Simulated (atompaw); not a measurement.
## Cutoff test, N, PAW (atompaw)

atompaw 4.2.0.5 input, output lines left out:

```
N 7
GGA-PBESOL scalarrelativistic loggrid 1500 logderivrange -3 5 201
2 2 0 0 0 0
2 0 1.5
2 1 3.5
0 0 0
c
v
v
2
2.15 1.85 2.10 1.50
y
1
n
y
1.15
n
y
0.15
n
custom rrkj gramschmidtortho besselshape
3 0.5 troulliermartins
2.15
2.15
2.15
2.15
2.15
```

The pseudo-atom Hamiltonian at the reference potential is diagonalised in spherical Bessel functions j_l(qr) that vanish at 20 bohr, with q² up to the cutoff. All-electron valence levels (Ry): 2s -1.3735, 2p -0.5331.

Q: How do the lowest levels (Ry) of each channel move with the cutoff, and are there ghosts?

A:

```csv
cutoff (Ry),s #1,s #2,p #1,p #2,d #1,f #1,Σ f·Δε (mRy)
8,-1.3698,-0.0089,-0.5038,0.0378,0.0767,0.1191,108.3
10,-1.3726,-0.0097,-0.5211,0.0374,0.0767,0.1191,43.5
12,-1.3734,-0.0103,-0.5288,0.0372,0.0767,0.1191,15.6
15,-1.3734,-0.0107,-0.5325,0.0369,0.0767,0.1191,2.5
18,-1.3735,-0.0110,-0.5329,0.0367,0.0767,0.1191,0.8
21,-1.3735,-0.0110,-0.5330,0.0366,0.0767,0.1191,0.6
25,-1.3735,-0.0110,-0.5330,0.0365,0.0767,0.1191,0.4
400,-1.3735,-0.0111,-0.5331,0.0365,0.0767,0.1191,0.0
```

Result: no extra level below or beside the all-electron valence levels (s, p, d, f tested); 10 mRy is reached at 15 Ry and 1 mRy at 18 Ry.

The atompaw run behind this took 1.1 s on one thread (processor not recorded).
